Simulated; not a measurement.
Reaction (formal exchange of groups at the Si–C bond): `[CH3][AlH][CH2][SiH2]F` + `BBC` → `BB(C)[SiH2]F` + `[CH3][AlH][CH3]`

Program: an electronic-structure code. Geometries: PBE0-D4/def2-TZVP. ΔE: electronic, gas phase. CBS: MP2 limit from def2 TZ/QZ plus the TZ coupled-cluster correction, frozen cores. Functionals use def2-TZVPP. B3LYP here is the variant with VWN-RPA as its local correlation; programs differ in this. One conformer a species, not always the lowest.

`[CH3][AlH][CH2][SiH2]F`:

Z-matrix (Å, degrees):
```
C
Al 1 1.948
H 1 1.096 2 110.2
H 1 1.095 2 111.4 3 117.5
H 1 1.093 2 113.2 3 -120.4
C 2 1.960 1 120.7 3 115.0
H 2 1.590 1 120.8 3 -65.1
Si 6 1.838 2 116.0 1 -77.9
H 6 1.096 2 108.7 1 159.2
H 6 1.098 2 107.2 1 42.2
F 8 1.605 6 111.8 2 178.8
H 8 1.486 6 111.3 2 -62.1
H 8 1.486 6 111.0 2 59.9
```

`BBC`:

Cartesian coordinates in Å:
```
B -1.128 -0.406 -1.083
B 0.059 -0.524 0.041
C 0.829 0.636 0.752
H -2.290 -0.335 -0.787
H -0.893 -0.426 -2.261
H 0.353 -1.647 0.381
H 0.664 1.639 0.360
H 0.502 0.628 1.802
H 1.905 0.435 0.793
```

`BB(C)[SiH2]F`:

```xyz
12

B     0.888    0.306   -1.611
B     0.086    0.307   -0.207
C    -0.380    1.452    0.753
Si   -0.336   -1.562    0.456
F     0.273   -2.748   -0.444
H     2.085    0.239   -1.663
H     0.312    0.241   -2.663
H    -0.629    2.385    0.243
H    -1.179    1.195    1.452
H     0.509    1.670    1.366
H     0.188   -1.746    1.838
H    -1.816   -1.741    0.480
```

`[CH3][AlH][CH3]`:

Cartesian coordinates in Å:
```
C 1.322 -1.105 -0.118
Al -0.008 0.204 -0.697
C -1.291 0.970 0.562
H 1.910 -0.723 0.724
H 2.016 -1.398 -0.909
H 0.830 -2.015 0.246
H -0.075 0.658 -2.224
H -1.137 0.643 1.593
H -1.251 2.065 0.546
H -2.315 0.702 0.277
```

```csv
level,ΔE (kcal/mol),difference from CCSD(T)/CBS
PBE-D4,4.0,-4.2
r2SCAN-D4,6.2,-2.0
PBE0-D4,5.8,-2.4
B3LYP-D4,6.3,-1.9
PBE,4.1,-4.1
PBE0,5.9,-2.3
B3LYP,6.5,-1.7
HF/def2-TZVPP,10.6,2.4
MP2/def2-TZVPP,9.4,1.2
SCS-MP2/def2-TZVPP,9.5,1.3
CCSD/def2-TZVPP,8.4,0.2
CCSD(T)/def2-TZVPP,8.0,-0.2
HF/def2-QZVPP,10.8,2.6
SCS-MP2/def2-QZVPP,9.7,1.5
MP2/CBS(def2),9.6,1.4
CCSD/CBS(def2),8.6,0.4
CCSD(T)/CBS,8.2,0
```

Largest T1 diagnostic among the species: 0.013.

In def2-TZVPP, CCSD(T) changes the Hartree–Fock value by −2.6 kcal/mol (the triples alone add −0.4 kcal/mol) and MP2 changes it by −1.2 kcal/mol. From PBE to PBE0 (25 % exact exchange), in def2-TZVPP and without D4, ΔE moves by +1.8 kcal/mol.

CCSD(T)/CBS has its own doubt, a few kJ/mol and more with outer-core shells, so smaller differences from it don't rank the levels.

Wall-clock times of runs on species here (9 to 13 atoms): PBE-D4/def2-TZVPP single point (4 runs), 1.8 to 3.3 s each on 2 to 4 threads; PBE0-D4/def2-TZVPP single point (4 runs), 1.8 to 4.2 s each on 2 to 4 threads; r2SCAN-D4/def2-TZVPP single point (4 runs), 3.3 to 6.5 s each on 2 to 4 threads; MP2/def2-QZVPP single point (4 runs), 12 to 34 s each on 2 to 4 threads; PBE0-D4/def2-TZVP vibrational analysis (2 runs), 63 to 90 s each on 2 threads; CCSD(T)/def2-TZVPP single point (4 runs), 21 s to 4.6 min each on 2 to 4 threads. The processor was Arm Neoverse V1 (where recorded). Some hosts were shared, so the times are rough. The program was a development build.
